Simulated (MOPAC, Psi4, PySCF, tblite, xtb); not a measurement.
Dimer CH3Cl ··· C3H6 (SMILES CCl and C1CC1) at R = 3.98 Å between the centres of mass, closest contact 2.80 Å (lowest of the rigid-body minima from ten starts at GFN2-xTB). Geometry in Å and degrees:

```
C
H 1 1.0816
H 1 1.0816 2 114.23
C 1 1.5034 2 118.05 3 -145.49
H 4 1.0816 1 118.05 2 0.00
H 4 1.0816 5 114.23 1 -145.49
C 4 1.5034 5 118.05 6 -145.49
H 7 1.0816 4 118.05 5 0.00
H 7 1.0816 8 114.23 4 -145.49
H 9 2.8017 7 82.85 8 -81.92
C 10 1.0858 9 116.65 7 -164.83
H 11 1.0858 10 110.57 9 143.63
H 11 1.0858 10 110.57 12 122.80
Cl 11 1.7944 10 108.35 12 -118.60
```

- GFN2-xTB (tblite)
- SAPT0/jun-cc-pVDZ, frozen core (Psi4)
- PBE/def2-TZVP, counterpoise-corrected (Psi4)
- PBE-D3(BJ)/def2-TZVP, counterpoise-corrected (Psi4)
- HF/aug-cc-pVDZ, counterpoise-corrected (Psi4)
- MP2/aug-cc-pVDZ = DF-MP2/aug-cc-pVDZ, frozen core, counterpoise-corrected (Psi4)
- SCS-MP2/aug-cc-pVDZ = DF-SCS-MP2/aug-cc-pVDZ, frozen core, counterpoise-corrected in Psi4
- PM3, restricted, heats of formation (MOPAC)
- PM6, restricted, heats of formation (MOPAC)
- GFN1-xTB (xtb)
- RKS-B3LYP/6-31G* = restricted B3LYP/6-31G*, spherical d, no counterpoise correction in PySCF
- RHF/STO-3G = restricted Hartree-Fock/STO-3G, no counterpoise correction (PySCF)
- RHF/6-31G* = restricted Hartree-Fock/6-31G*, spherical d, no counterpoise correction in PySCF
- RKS-LDA (SVWN5)/6-31G* = restricted LDA (SVWN5)/6-31G*, spherical d, no counterpoise correction in PySCF 2.14.0

Problem. What interaction energy does each level give?

Solution. 
```tsv
method	E_int / kcal/mol
RKS-LDA (SVWN5)/6-31G*	-3.75
PBE-D3(BJ)/def2-TZVP	-2.31
MP2/aug-cc-pVDZ	-1.99
GFN2-xTB	-1.65
SAPT0/jun-cc-pVDZ	-1.47
SCS-MP2/aug-cc-pVDZ	-1.36
GFN1-xTB	-1.19
PM6	-0.97
PBE/def2-TZVP	-0.85
RKS-B3LYP/6-31G*	-0.66
PM3	-0.54
RHF/STO-3G	0.00
RHF/6-31G*	0.05
HF/aug-cc-pVDZ	0.46
```
